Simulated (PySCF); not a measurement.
**Assigning NMR signals**

Bonds (- single, = double, # triple, : aromatic): F1-Si2 1.609 Å, Si2-O3 1.616 Å, O3-C4 1.391 Å, C4-C5 1.527 Å, C5-F6 1.353 Å, C5-F7 1.352 Å. Si2 carries H8, H9; C4 carries H10, H11; C5 carries H12.

Theoretical values (PySCF 2.14.0 with density-fitted response routines): structure optimised with GFN2-xTB, σ from GIAO-PBE0/pcSseg-1. Averaged over atoms made equivalent by symmetry, fast rotation or ring inversion, single conformer, non-relativistic, isolated molecule.

Scale: $^{13}$C (σref 186.93), $^{1}$H (σref 31.72) against TMS (reference shieldings calculated alike).

Question: Assign these signals to the numbered atoms. $^{13}$C{$^{1}$H} NMR (computed): δ 124.0, 70.3.

Answer: 
124.0 → C5, sp3 CH bonded to 2 F: 2 electronegative neighbours deshield it
70.3 → C4, sp3 CH2 bonded to O: deshielded by the electronegative neighbour

Question: Assign these signals to the numbered atoms. $^{1}$H NMR (400 MHz, computed): δ 6.32 (m, 1H), 4.84 (m, 2H), 4.32 (m, 2H).

Answer: 
| δ (ppm) | atoms | environment | reason |
| --- | --- | --- | --- |
| 6.32 | H12 | hydrogen on an sp3 CH bonded to 2 F | its carbon carries F, an electronegative neighbour |
| 4.84 | H8/H9 | hydrogen on a silicon bonded to F, O | – |
| 4.32 | H10/H11 | hydrogen on an sp3 CH2 bonded to O | its carbon carries O, an electronegative neighbour |

Splittings by $^{19}$F in the carbon and heteronuclear signals aren't shown, as no couplings were computed. Shifts are as computed. Against solution values, carbons near 30 ppm lie about +3 ppm off and those near 130 ppm about +5 ppm. Of 1309 compounds with measured shifts, 239 miss one by over three times the rms of a fit or turn the order of signals round; such compounds aren't used in these exercises. No couplings were computed; multiplicities are counted from neighbouring protons, with m where these are inequivalent, close in shift, in a saturated or five-membered ring or joined by F or P, and br s for small geminal =CH2 splittings.

Run time: the PBE0/pcSseg-1 NMR shielding run behind this (12 atoms in its input) needed 31 s of wall time on one thread of Arm Neoverse N1, with a peak memory of 0.7 GiB. The host was shared, so the time is rough.
